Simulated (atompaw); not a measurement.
**Pseudopotential generation for N: PAW (atompaw), PBE, scalar-relativistic.**

atompaw 4.2.0.5 input, output lines left out:

```
N 7
GGA-PBE scalarrelativistic loggrid 1500 logderivrange -3 5 201
2 2 0 0 0 0
2 1 3
0 0 0
c
v
v
1
2.50 2.30 2.15 1.65
y
-0.6
n
y
3.1
n
custom polynom vanderbiltortho besselshape
2 1 troulliermartins
2.50
2.50
2.50
2.50
```

**Question.** Does the generator finish with these settings?

**Answer.** Yes, a potential is produced.

**Question.** Estimate the cutoffs (Ry, on a coarse ladder) from which the occupation-weighted sum of valence levels, in a spherical-Bessel basis at the reference potential, stays within 10 and 1 mRy of its value at 400 Ry.

**Answer.** 10 Ry and 18 Ry.

**Question.** Does the potential have ghost states?

**Answer.** No extra level below or beside the all-electron valence levels (s, p, d, f tested).

**Question.** Is the overlap operator S = 1 + Σ q|β⟩⟨β| positive definite (Bessel basis up to 400 Ry)?

**Answer.** Yes: its lowest eigenvalue is 0.81 (p channel).

**Question.** Which valence shell sets the plane-wave cutoff?

**Answer.** 2p: its level needs 12 Ry to come within 1 mRy, against 8 Ry for 2s.

The atompaw run behind this took 1.4 s of wall time on one thread (processor not recorded).
